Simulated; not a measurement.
One change: `B[Te]C` becomes `CB[Te]C`.

PBE0-D4/def2-TZVP geometries, multiplicity 1. Each molecule was computed in one conformer, which needn't be the lowest.

Elements past krypton have def2 core potentials.

```csv
property,`B[Te]C`
size of the dipole moment (ωB97M-V/def2-TZVPP) / D,1.32
HOMO–LUMO gap (PBE0/def2-TZVPP) / eV,5.35
HOMO–LUMO gap (B3LYP/def2-TZVPP) / eV,4.97
LUMO energy (PBE/def2-TZVPP) / eV,-2.32
LUMO energy (ωB97M-V/def2-TZVPP) / eV,0.38
HOMO energy (PBE/def2-TZVPP) / eV,-5.91
```

Task: Give the same properties after the change, and the shifts. (Estimate.)

Result: The calculation gave: 
```tsv
property	`CB[Te]C`	shift
size of the dipole moment (ωB97M-V/def2-TZVPP) / D	1.47	0.15
HOMO–LUMO gap (PBE0/def2-TZVPP) / eV	5.49	0.14
HOMO–LUMO gap (B3LYP/def2-TZVPP) / eV	5.12	0.15
LUMO energy (PBE/def2-TZVPP) / eV	-1.87	0.45
LUMO energy (ωB97M-V/def2-TZVPP) / eV	0.86	0.48
HOMO energy (PBE/def2-TZVPP) / eV	-5.57	0.34
```

With PBE0 the HOMO rises by 0.31 eV and the LUMO rises by 0.46 eV, so the gap widens by about 0.15 eV. PBE moves the HOMO by 0.34 eV and ωB97M-V by 0.31 eV. Dipoles are sizes alone; their direction can turn.

B3LYP here is the variant with VWN-RPA as its local correlation; programs differ in this.

Spin–orbit coupling is left out; it splits and shifts lone-pair levels of the heavy atoms by tenths of an eV.

Positive LUMOs are unbound, so they and the gaps depend on the basis.

Wall-clock times of runs on species here (8 to 11 atoms): PBE0-D4/def2-TZVPP single point (2 runs), 1.7 to 2.7 s each on 2 to 4 threads; B97M-V/def2-TZVPP single point, 4.4 s on 2 threads; PBE0-D4/def2-TZVP relaxation (2 runs), 22 to 28 s each on 2 to 4 threads; PBE0-D4/def2-TZVP vibrational analysis, 56 s on 2 threads. They ran on Arm Neoverse V1 or Intel Xeon 6975P-C. The hosts were shared, and the program was a development build.
